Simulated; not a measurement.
Candidate structures and what became of them. B3. Multiplicity 2 throughout.

Calculation: PBE/def2-TZVP, unrestricted as run.

```tsv
	start	first stationary point	final structure	point group	ΔE (kcal/mol)
A	planar ring	minimum	network as at the start; planar, 3 bonds (3 B with 2 neighbours)	D3h	0.0
B	linear chain	minimum	network as at the start; a linear chain B–B–B	D∞h	45.2
C	zigzag chain	minimum	planar, 3 bonds (3 B with 2 neighbours)	D3h	0.0
```

ΔE is the electronic energy of the final structure above the lowest one found. Bonds are judged by distance (1.2 times the sum of covalent radii, 1.32 for bridging hydrogen, 1.5 where pieces are held stiffly; atoms across a flat four-ring of two O, N, S or halogen bridges, and doubly bridged s-block atoms, are not joined). An optimiser finds the nearest stationary point, so a lower structure may exist.
The multiplicity was held at 2; other spin states were not compared, and one may lie lower.
B: This linear structure has bending modes that are not degenerate, as happens for one component of a Π or Δ state; one real determinant describes such a state only in part.
B: <S²> is 1.85 against 0.75 for a pure state, so the energy is that of a mixture of spin states.
